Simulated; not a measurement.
Results of a calculation; reference values are marked as such.
All-electron atom: the americium ion Am39+ in [Kr] 4d10 4f10. Level of theory: Dirac Kohn-Sham, LB94 model potential, spin-unpolarised, spherical densities, finite nucleus; open shells fill j = l - 1/2 first; Fermi nuclear charge, rms radius 5.9048 fm (a radial shooting solver on a logarithmic mesh with Libxc functionals).

X-ray form factor f0, the Fourier transform of the density (f0(0) = 56):

sin(theta)/lambda (1/angstrom)  f0 (electrons)
0.05                                    55.934
0.1                                     55.737
0.15                                    55.410
0.2                                     54.957
0.25                                    54.383
0.3                                     53.693
0.4                                     51.996
0.5                                     49.930
0.6                                     47.572
0.8                                     42.306
1                                       36.835
1.25                                    30.491
1.5                                     25.254
2                                       18.471

The calculation behind this took 0.09 s on one thread (processor not recorded).
